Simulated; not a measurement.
Species: Bi LVII. Configuration: [Ar] 3d8 4s1 (not the ground configuration). Method: Dirac Kohn-Sham, PBE, spin-unpolarised, spherical densities, finite nucleus; open shells fill j = l - 1/2 first; Fermi nuclear charge, rms radius 5.5211 fm; computed with a radial shooting solver on a logarithmic mesh with Libxc functionals.

Radial electron density D(r) = 4 pi r^2 rho(r):

| r (bohr) | D(r) (e/bohr) |
|---|---|
| 0.0007715 | 9.243 |
| 0.000973 | 12.96 |
| 0.001237 | 18.20 |
| 0.001572 | 25.25 |
| 0.001983 | 34.14 |
| 0.002521 | 45.75 |
| 0.003205 | 59.83 |
| 0.004042 | 75.33 |
| 0.005138 | 92.08 |
| 0.006531 | 107.4 |
| 0.008237 | 118.0 |
| 0.01047 | 122.0 |
| 0.01321 | 118.6 |
| 0.01679 | 110.8 |
| 0.02134 | 106.3 |
| 0.02691 | 112.9 |
| 0.03421 | 131.6 |
| 0.04349 | 148.9 |
| 0.05485 | 146.6 |
| 0.06973 | 123.3 |
| 0.08864 | 104.5 |
| 0.1118 | 110.3 |
| 0.1421 | 118.1 |
| 0.1807 | 91.77 |
| 0.2278 | 46.76 |
| 0.2896 | 16.37 |
| 0.3682 | 5.533 |
| 0.4643 | 1.564 |
| 0.5903 | 0.1920 |
| 0.7504 | 0.007326 |

D(r) has 3 maxima, at r = 0.0105, 0.0479, 0.137 bohr, and minima at 0.0212, 0.0930 bohr, inside which lie 2.05, 11.16 electrons.

Timing: the calculation behind this took 0.08 s of wall time on one thread (processor not recorded).
